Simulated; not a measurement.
Reactions of `CNCC#CS`.

Isolated molecules relaxed with PBE0-D4/def2-TZVP; ΔE leaves out vibrations. CCSD(T)/CBS adds triple-zeta CCSD(T) − MP2 to the extrapolated MP2 energy (def2 sets, frozen cores). This one scheme is used for every species, atoms too. Open shells (•) are unrestricted, without spin–orbit coupling. Spin–orbit coupling would lower the free atoms: a little for C, S. def2 core potentials past Kr. Bonds to Te are less sure, by a few kJ/mol each and by 10 to 20 or more in all where they break to atoms, as the def2 sets lack core-valence functions. Each species was taken in one conformer, which may not be the lowest.

Task: Order these by ΔE at CCSD(T)/CBS, lowest first. (Estimate.)
A. `CNCC#CS` + CH₃NH₂ → `CNCNC` + `C#CS`
B. `CNCC#CS` + NH₃ → `CNCN` + `C#CS`
C. `CNCC#CS` + H₂ → `CC#CS` + CH₃NH₂
D. `CNCC#CS` + H₂Te → `SC#C[TeH]` + `CNC`
E. `CNCC#CS` → 4 C• + 7 H• + N• + S•
F. `CNCC#CS` + `BO` → `BOC#CS` + `CNC`

Result: C (-20.9 kcal/mol), D (-1.0 kcal/mol), A (+6.5 kcal/mol), B (+9.3 kcal/mol), F (+23.5 kcal/mol), E (+1213.2 kcal/mol).

Largest T1 diagnostic: 0.015, for `BOC#CS`.

Wall times of runs on species here (2 to 15 atoms): PBE0-D4/def2-TZVP relaxation (13 runs), 0.15 to 38 s each; PBE0-D4/def2-TZVP vibrational analysis (12 runs), 0.15 s to 2.9 min each. They ran on 2 to 4 threads of various AMD EPYC, Arm Neoverse and Intel Xeon processors (where recorded). Some hosts were shared with other jobs. The program was a development build.
